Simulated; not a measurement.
A nudged elastic band was laid between two geometries of FH + H4O2Sn (9 atoms, charge 0, multiplicity 1).

Theory: RKS PBE0-D4/def2-SVP.

| Property | Result |
| --- | --- |
| movable images | 5 |
| climbing image | yes |
| spring | 5.0 eV/Å² |
| optimiser | quadratic models (default) |
| start path | through a guess of the saddle point |
| force threshold | 0.05 eV/Å |
| iteration limit | 60 |
| end points | relaxed |

First end point:

```xyz
9
Properties=species:S:1:pos:R:3
Sn -0.388 -0.016 0.294
H -0.759 -0.209 1.940
O 1.635 -0.211 0.184
H 1.955 -0.462 -0.690
H -0.948 1.266 -0.664
O -0.995 -1.598 -0.741
H -0.860 -2.430 -0.274
F 1.249 1.902 1.250
H 1.741 1.179 0.834
```

Last end point:

```xyz
9
Properties=species:S:1:pos:R:3
Sn 0.246 0.435 -0.731
H -0.506 -0.564 3.125
O 1.921 0.033 -1.666
H 2.398 -0.706 -1.267
H -0.697 1.481 -1.672
O -0.591 -1.241 -0.134
H -0.661 -1.253 0.831
F 0.689 1.279 0.965
H -0.170 -0.041 2.682
```

(1) What changes between the two ends?

(2) What energy profile does the band end with?

(3) What is the geometry of the highest image?

(4) What are the harmonic wavenumbers there?

## Answers

(1) Bonds broken: Sn1–H2, F8–H9. Bonds formed: Sn1–F8, H2–H9. FH + H4O2Sn becomes FH3O2Sn + H2.

(2) The forces met the threshold. The highest image is number 3 of 0 to 6, 149.7 kJ/mol above the first end and 124.5 kJ/mol above the last; the last end lies 25.2 kJ/mol above the first. A vibrational analysis at the climbing image gives one clearly imaginary mode, 1008i cm⁻¹: a first-order saddle point. The orbitals stay closed-shell, which can raise the energy where a bond breaks towards radicals; this wasn't checked here.

```
image  path coordinate (Å)  energy (kJ/mol)  Sn1–H2 (Å)  F8–H9 (Å)  Sn1–F8 (Å)
    0                 0.00              0.0        1.70       0.97        2.70
    1                 1.21             42.2        1.71       0.93        2.75
    2                 2.42             64.4        1.74       0.93        2.72
    3                 3.64            149.7        2.05       1.20        2.16
    4                 4.69             55.4        2.78       1.89        1.96
    5                 5.75             29.4        3.60       2.17        1.95
    6                 6.81             25.2        4.05       2.33        1.95
```

(3) 
```xyz
9
Properties=species:S:1:pos:R:3
Sn 0.180 0.229 -0.121
H -0.487 0.050 1.805
O 1.959 -0.012 -0.911
H 2.076 -0.950 -1.115
H -0.818 1.403 -0.832
O -0.420 -1.649 -0.343
H -1.047 -1.925 0.335
F 1.013 1.495 1.419
H 0.173 0.781 1.898
```

(4) 1008i, 59, 158, 182, 206, 284, 318, 507, 607, 616, 629, 656, 842, 910, 924, 1200, 1643, 1956, 2001, 3865, 3896 cm⁻¹.

Run time: 4.6 min on 2 threads of Arm Neoverse V1, on a shared host, peak memory 0.22 GiB.
